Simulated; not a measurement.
All-electron atom: the thorium ion Th4+ in [Hg] 6p5 5f1 (not the ground configuration). Method: Dirac Kohn-Sham, PBE, spin-unpolarised, spherical densities, point nucleus; open shells are shared between the two j in proportion to 2j + 1; computed with a radial shooting solver on a logarithmic mesh with Libxc functionals.

Normalised radial functions P(r) = r R(r) (large component), r in bohr:

r,6s1/2,6p3/2
0.001197,0.0692,0.0016
0.001888,0.0900,0.0036
0.002979,0.1112,0.0082
0.004699,0.1254,0.0178
0.007355,0.1183,0.0366
0.0116,0.0688,0.0706
0.01831,-0.0363,0.1196
0.02889,-0.1599,0.1595
0.04558,-0.1682,0.1216
0.07191,0.0622,-0.0567
0.1135,0.2681,-0.2216
0.179,-0.0728,-0.0053
0.2824,-0.3533,0.3141
0.4456,0.3273,-0.1044
0.7031,0.3419,-0.4495
1.1,-0.7432,0.3162
1.736,-0.8522,0.8781
2.739,-0.2303,0.4465
4.322,-0.0132,0.0591
6.819,-0.0001,0.0012

6s1/2: eigenvalue -77.000 eV, 5 radial nodes at r = 0.0160, 0.0655, 0.168, 0.372, 0.816 bohr, <r> = 1.53 bohr, 90 % of the charge inside 2.16 bohr. 6p3/2: eigenvalue -52.042 eV, 4 radial nodes at r = 0.0640, 0.180, 0.416, 0.953 bohr, <r> = 1.88 bohr, 90 % of the charge inside 2.67 bohr.

The run behind this took 0.31 s (wall time) on one thread (processor not recorded).
